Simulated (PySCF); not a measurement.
Predicted microwave data (PySCF, PBE0-D3(BJ)/def2-SVP geometry optimisation, gas phase) for one isomer of C4H8F2O2:

- Rotational constants: A = 2895, B = 1356, C = 1057 MHz
- Dipole components: |μa| = 0.52 D, |μb| = 0.56 D, |μc| = 0.66 D
- Inertial defect: -68.97 u·Å²
- κ: -0.67

**Question.** Which structure is it? (One computed conformer of each.)
A. `[CH3:1][O:2][C:3]([F:4])([CH2:5][F:6])[O:7][CH3:8]` with C1–O2–C3–F4 -54°, O2–C3–C5–F6 -63°, O2–C3–O7–C8 51°
B. `[CH3:1][CH2:2][O:3][CH2:4][O:5][CH:6]([F:7])[F:8]` with C1–C2–O3–C4 180°, C2–O3–C4–O5 -69°, O3–C4–O5–C6 -71°, C4–O5–C6–F7 164°
C. `[CH3:1][CH:2]([O:3][CH2:4][F:5])[O:6][CH2:7][F:8]` with C1–C2–O3–C4 -178°, C2–O3–C4–F5 -61°, C1–C2–O6–C7 -112°, C2–O6–C7–F8 73°

**Answer.** C. It is CC(OCF)OCF, an asymmetric top, point group C1. The candidates at the same level (rigid rotor, commonest isotopes):

| SMILES | A (MHz) | B (MHz) | C (MHz) | μa (D) | μb (D) | μc (D) | Δ (u·Å²) | point group | rotor |
| --- | --- | --- | --- | --- | --- | --- | --- | --- | --- |
| COC(F)(CF)OC | 2961 | 1698 | 1381 | 0.82 | 0.67 | 0.72 | -102.34 | C1 | asymmetric top |
| CC(OCF)OCF | 2895 | 1356 | 1057 | 0.52 | 0.56 | 0.66 | -68.97 | C1 | asymmetric top |
| CCOCOC(F)F | 4208 | 979.6 | 888.9 | 2.61 | 0.43 | 0.03 | -67.46 | C1 | near-prolate asymmetric top |

`CCOCOC(F)F` has A 45 % too high; `COC(F)(CF)OC` has C 31 % too high. No structure here is proved a minimum.

Timing: 3 timed runs behind this (PBE0-D3(BJ)/def2-SVP geometry optimisation; inputs of 16 atoms) needed 76 s to 2.8 min of wall time each, on one thread of various Arm Neoverse processors. The hosts were shared with other jobs.
